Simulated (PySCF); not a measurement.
The vertical singlet excitations below were computed for one of the candidates. Computed with TDDFT wB97X-D/def2-SVPD, vertical, gas phase, core orbitals frozen in the response (PySCF 2.14.0, density-fitted response routines). Geometries: GFN2-xTB, one conformer each.

```tsv
state	E (eV)	λ (nm)	f
S1	5.81	213.6	0.0003
S2	6.65	186.4	0.042
S3	6.99	177.3	0.038
S4	7.47	166.0	0.021
S5	7.53	164.7	0.0017
S6	7.65	162.1	0.019
S7	7.87	157.6	0.0019
S8	8.04	154.3	0.060
```

Triplets computed (Tamm–Dancoff): 5.45, 6.25, 6.63 eV.

**Question.** Which candidate is it? All have the formula C2H9FSSi2.
A. `[SiH3]S[SiH2][C@H](C)F`
B. `CS[Si@H](F)C[SiH3]`
C. `C([Si@@H](S[SiH3])C)F`
D. `C[SiH2][C@H](F)[SiH2]S`

**Answer.** B. Its S1, at 5.81 eV, is the lowest among the candidates; the nearest of the others has S1 at 6.08 eV. S1 is HOMO→LUMO (76%). Löwdin shares by element: HOMO sulfur 72%, carbon 11% or more, silicon 8% or more; LUMO sulfur 35%, silicon 21%, carbon 9% or more (atoms not listed hold the other 35%). At the same level the other candidates give, for their lowest levels:
- `C[Si@@H](CF)S[SiH3]`: 6.19 eV (f 0.018); 6.43 eV (f 0.007); 6.79 eV (f 0.004); 7.17 eV (f 0.022); 7.47 eV (f 0.066); T1 5.84 eV; HOMO -8.99, LUMO 1.62 eV
- `C[C@H](F)[SiH2]S[SiH3]`: 6.08 eV (f 0.018); 6.53 eV (f 0.001); 6.78 eV (f 0.014); 7.19 eV (f 0.021); 7.28 eV (f 0.045); T1 5.72 eV; HOMO -9.09, LUMO 1.42 eV
- `C[SiH2][C@H](F)[SiH2]S`: 6.15 eV (f 0.016); 6.40 eV (f 0.001); 6.94 eV (f 0.058); 7.15 eV (f 0.008); 7.61 eV (f 0.011); T1 5.82 eV; HOMO -9.31, LUMO 1.31 eV

Shape of the structure used: `[CH3:1][S:2][Si@H:3]([F:4])[CH2:5][SiH3:6]`: C1–S2–Si3–F4 -49°, S2–Si3–C5–Si6 -179°.

Time and hardware: 4 timed runs behind this (TDDFT wB97X-D/def2-SVPD; inputs of 15 atoms) took 64 to 85 s of wall time each, on one thread of Arm Neoverse N1. The hosts were shared, so the times are rough.
